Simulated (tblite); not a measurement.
Compound: C2H8AlBCl2O.
Numbering: `[CH3:1][O+:2]([AlH3-:3])[CH2:4][B:5]([Cl:6])[Cl:7]` (hydrogens: H8, H9, H10 on C1; H11, H12, H13 on Al3; H14, H15 on C4)

Computed with GFN2-xTB (tblite), gas phase: L-BFGS steps from a force-field or distance-geometry start until the largest atomic force falls under 0.01 eV/Å.

Step 49: E = -650.7046 eV
```
atom  x, y, z in Å  |  force x, y, z in eV/Å
C1     -0.1231    1.2254   -0.7199   -0.006   0.009   0.030
O2     -0.3402   -0.0191   -0.0890    0.010  -0.030  -0.075
Al3    -2.0688   -0.7946   -0.2787    0.005  -0.021   0.185
C4      0.6303   -0.3477    0.9079   -0.023   0.002  -0.057
B5      2.1597   -0.3709    0.3994    0.101   0.130  -0.049
Cl6     3.3310    0.4916    1.3103    0.007  -0.058   0.061
Cl7     2.6471   -1.1571   -1.0313   -0.117  -0.067  -0.014
H8     -0.0313    2.0187    0.0212    0.029   0.097   0.066
H9      0.7720    1.1967   -1.3459    0.004   0.004  -0.011
H10    -1.0034    1.4091   -1.3347   -0.010  -0.019  -0.041
H11    -1.6450   -2.2830   -0.0123    0.069  -0.022   0.086
H12    -2.3967   -0.3892   -1.7554    0.025   0.057  -0.079
H13    -2.7751    0.0257    0.8872    0.009  -0.072  -0.090
H14     0.3285   -1.3385    1.2666   -0.082  -0.042  -0.026
H15     0.5104    0.3409    1.7529   -0.019   0.031   0.013
```

Step 50: E = -650.7080 eV
```
atom  x, y, z in Å  |  force x, y, z in eV/Å
C1     -0.1230    1.2345   -0.7173    0.035  -0.063   0.038
O2     -0.3464   -0.0046   -0.0719    0.008  -0.004  -0.081
Al3    -2.0639   -0.8042   -0.2857    0.010  -0.013   0.184
C4      0.6288   -0.3348    0.9212   -0.052   0.034  -0.078
B5      2.1536   -0.3714    0.4026    0.196   0.091  -0.111
Cl6     3.3559    0.4582    1.3128   -0.091  -0.112   0.002
Cl7     2.6137   -1.1481   -1.0505   -0.142  -0.004   0.098
H8     -0.0091    2.0356    0.0181    0.032  -0.006  -0.048
H9      0.7626    1.1736   -1.3601   -0.080   0.093   0.065
H10    -1.0124    1.4175   -1.3215    0.034   0.003  -0.014
H11    -1.6251   -2.2922   -0.0275    0.063   0.003   0.093
H12    -2.3810   -0.4009   -1.7687    0.028   0.062  -0.045
H13    -2.7946    0.0016    0.8802    0.027  -0.090  -0.119
H14     0.3192   -1.3213    1.2882   -0.059  -0.005  -0.029
H15     0.5170    0.3645    1.7582   -0.007   0.012   0.044
```

Step 51: E = -650.7122 eV
```
atom  x, y, z in Å  |  force x, y, z in eV/Å
C1     -0.1218    1.2455   -0.7168   -0.014  -0.171   0.038
O2     -0.3458    0.0018   -0.0806   -0.043  -0.039  -0.055
Al3    -2.0593   -0.8044   -0.2740    0.013  -0.026   0.059
C4      0.6250   -0.3389    0.9136   -0.049   0.093  -0.132
B5      2.1519   -0.3666    0.4030    0.162   0.030  -0.127
Cl6     3.3549    0.4563    1.3113   -0.070  -0.073   0.035
Cl7     2.6097   -1.1552   -1.0433   -0.119  -0.012   0.052
H8     -0.0185    2.0440    0.0193    0.053   0.035   0.002
H9      0.7656    1.1775   -1.3486    0.041   0.154  -0.018
H10    -1.0032    1.4266   -1.3308   -0.014   0.006  -0.028
H11    -1.6178   -2.2902   -0.0091    0.067  -0.001   0.101
H12    -2.3775   -0.4160   -1.7671    0.034   0.061   0.016
H13    -2.7843    0.0053    0.8843   -0.001  -0.065  -0.078
H14     0.3132   -1.3286    1.2641   -0.063  -0.053  -0.002
H15     0.5035    0.3508    1.7529    0.003   0.060   0.139
```

Step 52: E = -650.7161 eV
```
atom  x, y, z in Å  |  force x, y, z in eV/Å
C1     -0.1217    1.2486   -0.7155   -0.025  -0.141   0.014
O2     -0.3472    0.0051   -0.0811   -0.039  -0.024  -0.021
Al3    -2.0563   -0.8066   -0.2695    0.014  -0.041  -0.041
C4      0.6231   -0.3359    0.9127   -0.021   0.088  -0.085
B5      2.1533   -0.3630    0.4007    0.049  -0.014  -0.092
Cl6     3.3580    0.4469    1.3132   -0.046  -0.053   0.039
Cl7     2.5976   -1.1567   -1.0450   -0.088  -0.013   0.023
H8     -0.0147    2.0502    0.0189    0.042  -0.012  -0.018
H9      0.7643    1.1761   -1.3483    0.056   0.170  -0.026
H10    -1.0026    1.4304   -1.3306   -0.007   0.011  -0.015
H11    -1.6104   -2.2910   -0.0058    0.068  -0.003   0.108
H12    -2.3721   -0.4211   -1.7694    0.041   0.055   0.062
H13    -2.7861   -0.0016    0.8814   -0.019  -0.041  -0.040
H14     0.3085   -1.3268    1.2623   -0.032  -0.016  -0.013
H15     0.5017    0.3534    1.7542    0.007   0.035   0.104
```

**Question.** Estimate the geometry and energy of step 53. (The exact step hangs on the optimiser's Hessian estimate; all steps are aligned on step 52, rigid shifts and turns removed.)

**Answer.** E = -650.7209 eV, largest force 0.176 eV/Å
```
atom  x, y, z in Å  |  force x, y, z in eV/Å
C1     -0.1221    1.2525   -0.7133   -0.008  -0.035  -0.042
O2     -0.3521    0.0135   -0.0765   -0.014   0.001   0.030
Al3    -2.0508   -0.8128   -0.2663    0.022  -0.060  -0.148
C4      0.6194   -0.3254    0.9150    0.021   0.042   0.016
B5      2.1536   -0.3593    0.3967   -0.122  -0.051  -0.017
Cl6     3.3681    0.4211    1.3169   -0.024  -0.037   0.034
Cl7     2.5681   -1.1560   -1.0524   -0.037  -0.020  -0.024
H8     -0.0015    2.0617    0.0147    0.015  -0.095  -0.046
H9      0.7598    1.1720   -1.3526    0.039   0.171  -0.014
H10    -1.0046    1.4394   -1.3258    0.003   0.010  -0.001
H11    -1.5924   -2.2934   -0.0053    0.069  -0.010   0.119
H12    -2.3568   -0.4320   -1.7751    0.041   0.053   0.109
H13    -2.7954   -0.0202    0.8753   -0.040  -0.015   0.000
H14     0.3005   -1.3179    1.2663    0.020   0.061  -0.033
H15     0.5018    0.3647    1.7607    0.015  -0.015   0.017
```

The energy changes by -0.0048 eV. The first-order estimate −F·Δx gives -0.0071 eV and the mean of the old and new forces, exact on a quadratic surface, -0.0048 eV. The step makes an angle of 73° with the force vector and moves no atom by more than 0.030 Å.

What follows is the cost of the whole relaxation. The run took 2.2 s on an Arm Neoverse N1 with one thread (shared host).
